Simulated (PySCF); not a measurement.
Isomers of C2H7ClSi, one conformer each; single-point electronic energies without zero-point terms and without any empirical dispersion term.

All values: wB97X-D/pcSseg-2 (PySCF, non-relativistic), each on one gas-phase PBE0-D3(BJ)/def2-TZVP geometry that isn't relaxed in the solvent. The solvent is an IEF-PCM continuum (cavity from Bondi-type radii × 1.2). Specific hydrogen bonds and non-electrostatic terms are outside this model.

| isomer | relative energy, gas (kcal/mol) | dipole (D) |
| --- | --- | --- |
| `C[SiH](C)Cl` (chlorodimethylsilane) | 0.0 | 2.25 |
| `CC[SiH2]Cl` (ethylchlorosilane) | 14.9 | 2.14 |

Question: How do the relative energies look in chloroform (ε = 4.711)?

Answer: 
| isomer | relative energy, solvent (kcal/mol) | E(solvent) − E(gas) (kcal/mol) | dipole in solvent (D) |
| --- | --- | --- | --- |
| `C[SiH](C)Cl` (chlorodimethylsilane) | 0.0 | -1.8 | 2.72 |
| `CC[SiH2]Cl` (ethylchlorosilane) | 15.5 | -1.3 | 2.52 |

The order is unchanged. Conformers: `[CH3:1][CH2:2][SiH2:3][Cl:4]` with C1–C2–Si3–Cl4 179°. `C[SiH](C)Cl` (chlorodimethylsilane) gains most from the continuum, and it has the largest gas-phase dipole. The gains span 0.5 kcal/mol, the gas-phase energies 14.9 kcal/mol.

Cost: 4 timed runs behind this (wB97X-D/pcSseg-2 NMR shielding; inputs of 11 atoms) took 24 to 25 s of wall time each, on one thread of Arm Neoverse V2 or Intel Xeon 6975P-C. The hosts were shared, so the times are rough.
